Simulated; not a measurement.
Reactions of CH₄BClOS (`COB(S)Cl`).

Calculated with an electronic-structure code (gas phase, PBE0-D4/def2-TZVP geometries, no zero-point term in ΔE). CCSD(T)/CBS adds triple-zeta CCSD(T) − MP2 to the extrapolated MP2 energy (def2 sets, frozen cores). Small cases extrapolate CCSD(T) itself. Functionals use def2-TZVPP. Open shells (•) are unrestricted, without spin–orbit coupling. Spin–orbit coupling would lower the free atoms: a little for Cl. def2 core potentials past Kr. For Ge, In, Ti outer-core shells are correlated without core-valence functions, so the limit isn't a true one: a few kJ/mol of doubt a bond, and 10 to 20 or more in all where bonds break to atoms. Scalar relativity is left out up to krypton. One conformer a species, not always the lowest.

| reaction | HF/CBS(def2) (kJ/mol) | PBE0-D4 (kJ/mol) | CCSD(T)/CBS(def2) (kJ/mol) |
| --- | --- | --- | --- |
| `COB(S)Cl` + `[F][InH][Cl]` → `COB(Cl)Cl` + `[F][InH][SH]` | 17 | 7 | 8 |
| `COB(S)Cl` + H₂O → `COB(O)Cl` + H₂S | -82 | -56 | -58 |
| `COB(S)Cl` + `[OH][In]([Cl])[O][SiH3]` → `COB(S)O[SiH3]` + `[OH][In]([Cl])[Cl]` | -134 | -115 | -106 |
| `COB(S)Cl` → `[CH2]` (triplet) + `OB(S)Cl` | 246 | 381 | 384 |
| `COB(S)Cl` + CH₃OH → `COB(Cl)OC` + H₂S | -82 | -59 | -65 |
| `COB(S)Cl` + `[NH2][GeH2][OH]` → `COBCl` + `[NH2][GeH]([OH])[SH]` | -8 | 0 | 0 |
| `COB(S)Cl` + `FC[SiH]([SiH3])Cl` → `COB([SiH3])Cl` + `FC[SiH](S)Cl` | 20 | 22 | 17 |
| `COB(S)Cl` → `CO[B]S`• + Cl• | 382 | 505 | 513 |
| `COB(S)Cl` + `[CH3][Ti]([Cl])([Cl])[Cl]` → `COB(C)S` + titanium tetrachloride | -72 | -89 | -86 |
| `COB(S)Cl` + `CC[SiH](Cl)Cl` → `CCB(S)Cl` + `CO[SiH](Cl)Cl` | 12 | 19 | 14 |

Largest T1 diagnostic: 0.025, for `[Cl][Ti]([Cl])([Cl])[Cl]`.

Extrapolated directly: `COB(S)Cl` + H₂O → `COB(O)Cl` + H₂S; `COB(S)Cl` → `CO[B]S`• + Cl•.

Wall-clock times of runs on species here (3 to 13 atoms): PBE0-D4/def2-TZVPP single point (27 runs), 0.2 to 13 s each on 2 to 4 threads, plus one NVIDIA H100 GPU for one of the runs; PBE0-D4/def2-TZVP vibrational analysis (19 runs), 0.8 s to 4.5 min each on 2 to 4 threads. They ran on various AMD EPYC and Arm Neoverse processors (where recorded). Some hosts and some GPUs were shared, and the program was a development build.
